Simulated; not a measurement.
The gradient vanishes at this geometry of CH6BN (point group Cs).

```xyz
9

C     -1.1613     0.1119    -0.1868
B      0.2199    -0.1025     0.5367
N      1.4345    -0.0754    -0.1589
H     -1.8228    -0.7552    -0.0227
H     -1.6966     0.9711     0.2508
H     -1.0870     0.2788    -1.2729
H      0.2793    -0.2992     1.7274
H      1.4990     0.0815    -1.1605
H      2.3350    -0.2109     0.2869
```
Charge 0, spin multiplicity 1.

Q: A frequency calculation with PBE/def2-TZVP, restricted follows. What does it show?

A: Minimum. Harmonic wavenumbers (cm⁻¹): 143, 347, 512, 569, 765, 816, 820, 939, 1017, 1128, 1274, 1352 (the lowest ones).
